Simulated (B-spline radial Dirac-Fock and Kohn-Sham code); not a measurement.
## No⁵⁺: eigenvalues, ΔSCF and the reference

System: nobelium as No⁵⁺ in the configuration [Rn] 5f11.

The density-functional columns are spherical, spin-unpolarised Dirac-Kohn-Sham results without Breit or QED terms: −ε is minus the orbital energy of the initial state and ΔSCF the difference of two total energies. The reference in the last column comes from multi-electron Dirac-Fock with separately optimised hole states, Breit and Lamb-shift corrections added in first order. All numbers are from a radial B-spline solver, in eV; a selection of levels is shown. For the 1s level of heavy atoms much of the gap between ΔSCF and the reference is the Breit and QED part, -1065.5 eV here; for other levels the error of the functional can be larger.

| level | PBE −ε | PBE ΔSCF | LDA −ε | LDA ΔSCF | Dirac-Fock |
| --- | --- | --- | --- | --- | --- |
| K (1s) | 149537.4 | 150465.8 | 149431.5 | 150355.7 | 149278.8 |
| L1 (2s) | 29145.9 | 29327.5 | 29127.4 | 29309.3 | 29311.0 |
| L2 (2p1/2) | 28259.8 | 28502.7 | 28249.9 | 28492.9 | 28335.9 |
| L3 (2p3/2) | 21774.0 | 21947.5 | 21770.9 | 21944.7 | 21930.5 |
| M1 (3s) | 7639.8 | 7695.2 | 7634.9 | 7690.4 | 7765.2 |
| M2 (3p1/2) | 7222.3 | 7283.2 | 7220.0 | 7281.0 | 7319.7 |
| M3 (3p3/2) | 5688.1 | 5737.8 | 5687.6 | 5737.4 | 5793.0 |
| M4 (3d3/2) | 5032.0 | 5092.5 | 5032.3 | 5092.8 | 5111.5 |
| M5 (3d5/2) | 4742.0 | 4799.0 | 4742.4 | 4799.4 | 4825.9 |
| N1 (4s) | 2106.5 | 2131.3 | 2104.4 | 2129.2 | 2184.0 |
| N2 (4p1/2) | 1909.9 | 1935.0 | 1909.0 | 1934.1 | 1975.9 |
| N3 (4p3/2) | 1489.7 | 1511.7 | 1488.9 | 1511.1 | 1554.3 |
| N4 (4d3/2) | 1180.1 | 1202.7 | 1180.1 | 1202.7 | 1229.4 |
| N5 (4d5/2) | 1106.4 | 1128.2 | 1106.4 | 1128.3 | 1155.4 |
| O1 (5s) | 540.1 | 553.5 | 540.4 | 553.8 | 573.7 |
| O2 (5p1/2) | 457.5 | 470.7 | 458.1 | 471.3 | 485.1 |
| O3 (5p3/2) | 346.4 | 358.5 | 346.3 | 358.4 | 375.6 |
| O4 (5d3/2) | 225.4 | 236.9 | 225.5 | 237.1 | 244.0 |
| O5 (5d5/2) | 208.9 | 220.2 | 209.0 | 220.3 | 227.5 |
| O6,7 (5f) | 71.98 | 81.70 | 72.25 | 81.97 | 79.20 |
| P1 (6s) | 127.1 | 135.8 | 127.6 | 136.2 | 139.0 |
| P2 (6p1/2) | 100.8 | 108.9 | 101.3 | 109.4 | 108.0 |
| P3 (6p3/2) | 80.63 | 87.92 | 81.01 | 88.33 | 86.81 |

Task: Order the estimates of the K (1s) level by their distance from the Dirac-Fock value, nearest first.
A. LDA ΔSCF
B. PBE ΔSCF
C. PBE −ε
D. LDA −ε

Result: D (152.7 eV), C (258.5 eV), A (1076.9 eV), B (1187.0 eV).

An eigenvalue near the reference for a deep level is a cancellation of errors: it lacks relaxation, carries self-interaction and omits Breit and QED terms.

Values without a named source are computed, but for edge energies of neutral atoms, which are taken from tables.

Time and hardware: one of the runs behind this took 16 s on one thread of Arm Neoverse V1. The host was shared, so the time is rough.
